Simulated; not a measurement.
Calculated with an electronic-structure code (gas phase, PBE0-D4/def2-TZVP geometries, no zero-point term in ΔE). CCSD(T)/CBS is the MP2 limit (def2-TZVPP, def2-QZVPP) plus CCSD(T) − MP2 in def2-TZVPP, frozen cores. This one scheme is used for every species. Functionals use def2-TZVPP. One conformer a species, not always the lowest.

Reaction (hydrogenolysis of a B–C bond): `C=CCB(F)F` + H₂ → `FBF` + `C=CC`

```tsv
level	ΔE (kJ/mol)
r2SCAN0-D4	-12.8
MP2/def2-SVP	-15.7
```

Question: What does CCSD(T)/CBS give? (Estimate.)

Answer: Computed: -15.4 kJ/mol. The listed levels differ from it by 2.6, -0.3 kJ/mol.

Question: What do rigid-rotor, harmonic-oscillator terms from PBE0-D4/def2-TZVP frequencies (298.15 K, 1 bar) make of the CCSD(T)/CBS value? (Best estimate.)

Answer: Computed: ΔZPE = +19.7 kJ/mol, ΔH = -0.5 kJ/mol, ΔS = 32 J/(mol·K), ΔG = -10.0 kJ/mol. Modes under 50 cm⁻¹ make the entropy rough.

Largest T1 diagnostic among the species: 0.013.

At CCSD(T), def2-SVP lies −3.6 kJ/mol from the extrapolated value and def2-TZVPP −1.5 kJ/mol. Leaving LDA and LC-ωPBE aside and taking each functional with its dispersion term where it has one, the values, not all of them listed here, spread over 13.0 kJ/mol, from B2PLYP to revPBE-D4. LDA lies +10.8 kJ/mol from PBE without D4.

CCSD(T)/CBS has its own doubt, a few kJ/mol and more with outer-core shells, so smaller differences from it don't rank the levels.

Wall-clock times of runs on species here (2 to 11 atoms): CCSD(T)/def2-SVP single point (4 runs), 0.1 to 3.1 s each; PBE-D4/def2-TZVPP single point (4 runs), 0.1 to 1.3 s each; MP2/def2-QZVPP single point (2 runs), 7.5 to 12 s each; PBE0-D4/def2-TZVP vibrational analysis (4 runs), 0.15 to 80 s each. They ran on 2 to 4 threads of AMD EPYC 9R45 (where recorded). Some hosts were shared with other jobs. The program was a development build.
